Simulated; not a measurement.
Species: Tm V. Configuration: [Xe] 4f9 6p2 (not the ground configuration). Calculated with a radial shooting solver on a logarithmic mesh with Libxc functionals: Dirac Kohn-Sham, BP86, spin-unpolarised, spherical densities, finite nucleus; open shells fill j = l - 1/2 first; Fermi nuclear charge, rms radius 5.2256 fm.

Unscreened Slater integrals over Kohn-Sham orbitals (cm^-1). Large and small components are both included. Empty in this configuration: 5d3/2.

integral,value
"F0(6p1/2,6p1/2)",70695
"F0(6p1/2,4f7/2)",92863
"G4(6p1/2,4f7/2)",3593.0
"F0(6p1/2,4f5/2)",92934
"G2(6p1/2,4f5/2)",3815.2
"F0(6p1/2,5p3/2)",86552
"G2(6p1/2,5p3/2)",7055.5
"F0(6p1/2,5d3/2)",83338
"G1(6p1/2,5d3/2)",14430
"F0(4f7/2,4f7/2)",303920
"F2(4f7/2,4f7/2)",147940
"F4(4f7/2,4f7/2)",93539
"F6(4f7/2,4f7/2)",67502
"F0(4f7/2,4f5/2)",305570
"F2(4f7/2,4f5/2)",148740
"F4(4f7/2,4f5/2)",94041
"G2(4f7/2,4f5/2)",148270
"G4(4f7/2,4f5/2)",93761
"G6(4f7/2,4f5/2)",67666
"F0(4f7/2,5p3/2)",183000
"F2(4f7/2,5p3/2)",60344
"G2(4f7/2,5p3/2)",26085
"G4(4f7/2,5p3/2)",21395
"F0(4f7/2,5d3/2)",151650
"F2(4f7/2,5d3/2)",40807
"G3(4f7/2,5d3/2)",14431
"G5(4f7/2,5d3/2)",11377
"F0(4f5/2,4f5/2)",307250
"F2(4f5/2,4f5/2)",149560
"F4(4f5/2,4f5/2)",94565
"F0(4f5/2,5p3/2)",183340
"F2(4f5/2,5p3/2)",59869
"G2(4f5/2,5p3/2)",25497
"G4(4f5/2,5p3/2)",20985
"F0(4f5/2,5d3/2)",151860
"F2(4f5/2,5d3/2)",40411
"G1(4f5/2,5d3/2)",15679
"G3(4f5/2,5d3/2)",14150
"F0(5p3/2,5p3/2)",150700
"F2(5p3/2,5p3/2)",81874
"F0(5p3/2,5d3/2)",132580
"F2(5p3/2,5d3/2)",68419
"G1(5p3/2,5d3/2)",84051
"G3(5p3/2,5d3/2)",52572
"F0(5d3/2,5d3/2)",120330
"F2(5d3/2,5d3/2)",64127

The calculation behind this took 0.17 s of wall time on one thread (processor not recorded).
